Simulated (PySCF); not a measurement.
B(H)2(F)(HNMe2) (C2H9BFN), SMILES BF.CNC (of its parts, which are bonded in the computed structure), neutral, multiplicity 1. Atoms are numbered in the order given.

```xyz
14

B     -0.5463    -0.6235    -0.9041
H      0.4238    -1.3282    -1.2198
H     -1.5733    -1.2395    -0.5859
F     -0.7811     0.4611    -1.7659
C      1.1028     0.9664     0.3210
N     -0.0675     0.0865     0.5288
C      0.1436    -0.9189     1.5879
H      1.3607     1.5275     1.2422
H      1.9579     0.3348     0.0142
H      0.8650     1.6586    -0.5063
H     -0.8700     0.6790     0.7932
H      0.4301    -0.4434     2.5475
H      0.9466    -1.6056     1.2604
H     -0.7850    -1.5051     1.7130
```
Charge 0, spin multiplicity 1.

The structure is a stationary point at PBE-D3(BJ)/def2-SVP. The structure was generated by enumeration; whether it is a known compound was not checked.

These are PBE0/def2-TZVP run with PySCF values and carry that method's errors.

Isolated molecule, no solvent.

```yaml
total_energy: -260.93353 hartree
highest_occupied_level: -7.41 eV
lowest_empty_level: 0.48 eV
orbital_gap: 7.89 eV
dipole_moment: 5.50 D
quadrupole, principal values (traceless, Buckingham form, about the centre of nuclear charge): -5.15, 1.41, 3.74 D·Å
mean_static_polarisability: 51.4 bohr³ (7.62 Å³)
polarisability_principal_values: 47.1, 52.6, 54.6 bohr³
```
